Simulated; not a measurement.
## Nudged elastic band run: CH6BFO

Input:

```yaml
crystal:
  periodic: [false, false, false]
  atoms:
    - { symbol: B, position_ang: [0.052734, -0.275382, 0.014303] }
    - { symbol: F, position_ang: [0.064971, -0.800422, 1.242116] }
    - { symbol: C, position_ang: [1.415584, -0.1192, -0.76189] }
    - { symbol: H, position_ang: [1.602965, -1.048405, -1.31266] }
    - { symbol: H, position_ang: [1.379368, 0.685195, -1.498962] }
    - { symbol: H, position_ang: [2.264713, 0.038767, -0.092773] }
    - { symbol: H, position_ang: [-1.019167, -0.18599, -0.517299] }
    - { symbol: O, position_ang: [-0.065552, 1.907925, 0.92399] }
    - { symbol: H, position_ang: [0.763996, 2.351515, 1.029998] }
    - { symbol: H, position_ang: [-0.384611, 1.742497, 1.800777] }
basis:
  gaussian: { orbitals: def2-SVP }
hamiltonian:
  xc: hf
neb:
  order_check: false
  images: 3
  f_tol: 0.03
  max_iterations: 60
  climbing: false
  final_atoms:
    - { symbol: B, position_ang: [0.40289063, 0.17139084, -0.17188328] }
    - { symbol: F, position_ang: [-1.73482204, 0.97525217, 2.63598318] }
    - { symbol: C, position_ang: [1.63089252, 0.09904368, -1.15928629] }
    - { symbol: H, position_ang: [1.97701904, -0.93640731, -1.23562421] }
    - { symbol: H, position_ang: [1.31359718, 0.38727052, -2.16586758] }
    - { symbol: H, position_ang: [2.48105191, 0.72422182, -0.87424657] }
    - { symbol: H, position_ang: [-0.60578307, -0.44641511, -0.37278543] }
    - { symbol: O, position_ang: [0.40978219, 0.92643717, 0.95772334] }
    - { symbol: H, position_ang: [1.20373149, 1.41456001, 1.11858982] }
    - { symbol: H, position_ang: [-1.00335884, 0.98114621, 2.09499701] }
  initial_path:
    images:
      - { positions_ang: [[0.052734, -0.275382, 0.014303], [0.064971, -0.800422, 1.242116], [1.415584, -0.1192, -0.76189], [1.602965, -1.048405, -1.31266], [1.379368, 0.685195, -1.498962], [2.264713, 0.038767, -0.092773], [-1.019167, -0.18599, -0.517299], [-0.065552, 1.907925, 0.92399], [0.763996, 2.351515, 1.029998], [-0.384611, 1.742497, 1.800777]] }
      - { positions_ang: [[0.02002503, -0.12710785, 0.00105143], [0.01088238, -0.39136348, 1.44981665], [1.40104204, -0.07184076, -0.77437172], [1.64312629, -1.06468725, -1.13325669], [1.33232867, 0.58755426, -1.63208078], [2.21388518, 0.26228139, -0.13623503], [-1.02535232, -0.06420048, -0.57157433], [0.02186476, 1.77270317, 0.72833543], [0.62784353, 2.00081915, 1.24872627], [-0.17064456, 1.39234185, 1.64718877]] }
      - { positions_ang: [[-0.01268393, 0.0211663, -0.01220014], [-0.04320623, 0.01769505, 1.65751731], [1.38650008, -0.02448153, -0.78685344], [1.68328758, -1.0809695, -0.95385337], [1.28528934, 0.48991351, -1.76519957], [2.16305735, 0.48579578, -0.17969705], [-1.03153764, 0.05758904, -0.62584967], [0.10928151, 1.63748135, 0.53268086], [0.49169105, 1.6501233, 1.46745453], [0.04332188, 1.0421867, 1.49360054]] }
      - { positions_ang: [[0.19510335, 0.09627857, -0.09204171], [-0.88901413, 0.49647361, 2.14675025], [1.5086963, 0.03728108, -0.97306986], [1.83015331, -1.00868841, -1.09473879], [1.29944326, 0.43859202, -1.96553358], [2.32205463, 0.6050088, -0.52697181], [-0.81866036, -0.19441304, -0.49931755], [0.25953185, 1.28195926, 0.7452021], [0.84771127, 1.53234166, 1.29302218], [-0.48001848, 1.01166646, 1.79429877]] }
      - { positions_ang: [[0.40289063, 0.17139084, -0.17188328], [-1.73482204, 0.97525217, 2.63598318], [1.63089252, 0.09904368, -1.15928629], [1.97701904, -0.93640731, -1.23562421], [1.31359718, 0.38727052, -2.16586758], [2.48105191, 0.72422182, -0.87424657], [-0.60578307, -0.44641511, -0.37278543], [0.40978219, 0.92643717, 0.95772334], [1.20373149, 1.41456001, 1.11858982], [-1.00335884, 0.98114621, 2.09499701]] }
```

Command:

```bash
$ dft run input.yaml --threads 1 --pin off --max-ram 2048MiB --backend cpu --events-out ev --progress --plain --runs-dir out
```

Output, in part (warnings, iteration lines, the closing report on the highest movable image, with atoms numbered from 0):

```
NEB end point (image 0): max|allowed force component| = 2.903e-2 eV/Å (the criterion of neb.relax_end_points is 1.000e-2)
NEB end point (image 4): max|allowed force component| = 4.779e-3 eV/Å (the criterion of neb.relax_end_points is 1.000e-2)
NEB iter   1: max|band force component| = 1.662e1 eV/Å  barrier→ = 6.3890 eV  barrier← = 6.3338 eV  Δτ_max = 0.1961 Å  (173 SCF iters)
NEB iter   2: max|band force component| = 3.872e0 eV/Å  barrier→ = 4.1689 eV  barrier← = 4.1137 eV  Δτ_max = 0.1959 Å  (112 SCF iters)
NEB iter   3: max|band force component| = 3.793e0 eV/Å  barrier→ = 3.4838 eV  barrier← = 3.4286 eV  Δτ_max = 0.2000 Å  (99 SCF iters)
NEB iter   4: max|band force component| = 3.559e0 eV/Å  barrier→ = 2.3503 eV  barrier← = 2.2951 eV  Δτ_max = 0.1976 Å  (106 SCF iters)
NEB iter   5: max|band force component| = 2.009e0 eV/Å  barrier→ = 1.2550 eV  barrier← = 1.1998 eV  Δτ_max = 0.1700 Å  (106 SCF iters)
NEB iter   6: max|band force component| = 1.855e0 eV/Å  barrier→ = 0.7430 eV  barrier← = 0.6878 eV  Δτ_max = 0.1934 Å  (100 SCF iters)
NEB iter   7: max|band force component| = 3.292e0 eV/Å  barrier→ = 0.8113 eV  barrier← = 0.7561 eV  Δτ_max = 0.1002 Å  (103 SCF iters)
NEB iter   8: max|band force component| = 1.149e0 eV/Å  barrier→ = 0.4657 eV  barrier← = 0.4105 eV  Δτ_max = 0.1533 Å  (104 SCF iters)
NEB iter   9: max|band force component| = 8.120e-1 eV/Å  barrier→ = 0.3453 eV  barrier← = 0.2901 eV  Δτ_max = 0.1051 Å  (98 SCF iters)
NEB iter  10: max|band force component| = 3.911e-1 eV/Å  barrier→ = 0.2989 eV  barrier← = 0.2437 eV  Δτ_max = 0.1575 Å  (105 SCF iters)
NEB iter  11: max|band force component| = 4.790e-1 eV/Å  barrier→ = 0.2319 eV  barrier← = 0.1767 eV  Δτ_max = 0.0244 Å  (102 SCF iters)
NEB iter  12: max|band force component| = 1.760e-1 eV/Å  barrier→ = 0.2339 eV  barrier← = 0.1787 eV  Δτ_max = 0.0123 Å  (106 SCF iters)
NEB iter  13: max|band force component| = 4.489e-2 eV/Å  barrier→ = 0.2325 eV  barrier← = 0.1773 eV  Δτ_max = 0.0603 Å  (106 SCF iters)
NEB iter  14: max|band force component| = 6.406e-2 eV/Å  barrier→ = 0.2296 eV  barrier← = 0.1744 eV  Δτ_max = 0.0210 Å  (106 SCF iters)
NEB iter  15: max|band force component| = 3.906e-2 eV/Å  barrier→ = 0.2254 eV  barrier← = 0.1702 eV  Δτ_max = 0.0133 Å  (106 SCF iters)
NEB iter  16: max|band force component| = 1.915e-2 eV/Å  barrier→ = 0.2279 eV  barrier← = 0.1728 eV  Δτ_max = 0.0000 Å  (275 SCF iters)
Total energy: -6536.57721521 eV, -240.2147820079 hartree
Atom 0 at    -0.019314     0.121473     0.018643 Å, force    -0.054418    -0.312768     0.158114 eV/Å
Atom 1 at    -0.164921    -0.671065     1.161890 Å, force     0.108163    -0.085921    -0.487417 eV/Å
Atom 2 at     1.390786    -0.003500    -0.740173 Å, force    -0.031373    -0.061075     0.051873 eV/Å
Atom 3 at     1.726052    -1.036000    -0.611464 Å, force     0.084451    -0.035129    -0.062911 eV/Å
Atom 4 at     1.322413     0.184243    -1.815363 Å, force    -0.065014     0.050966     0.089266 eV/Å
Atom 5 at     2.196759     0.633631    -0.354072 Å, force    -0.067523    -0.036254     0.075718 eV/Å
Atom 6 at    -1.030779     0.248100    -0.620720 Å, force    -0.029781    -0.032174     0.023063 eV/Å
Atom 7 at    -0.001630     1.623943     0.962070 Å, force    -0.026448     0.006910     0.159452 eV/Å
Atom 8 at     0.867279     1.997490     1.033459 Å, force    -0.016140     0.023204     0.081266 eV/Å
Atom 9 at    -0.211644     1.198185     1.793331 Å, force     0.098084     0.482240    -0.088424 eV/Å
Dipole moment:     0.340006     0.586643     0.349703 e Å
```

It converged. No image climbed, so the highest image needn't sit at the top of the path. A band with more images between the same ends climbed to 1.37 eV, so this one has probably stepped over the top. So few images can step over the top or miss a turn of the path. The orbitals stay closed-shell, which can raise the energy where a bond breaks towards radicals; this wasn't checked here.

Final band (atoms are numbered from 1 in the order of the input):

```csv
image,path coordinate (Å),energy (eV),B1–F2 (Å),O8–H10 (Å),B1–O8 (Å)
0,0.00,0.000,1.34,0.95,2.37
1,1.51,0.228,1.40,0.96,1.77
2,3.02,0.194,2.67,1.89,1.37
3,4.52,0.087,3.37,1.84,1.36
4,6.03,0.055,3.62,1.81,1.36
```

The run took 44 s on 1 thread of Intel(R) Xeon(R) 6975P-C (Granite Rapids), with other jobs on the host, peak memory 0.16 GiB.
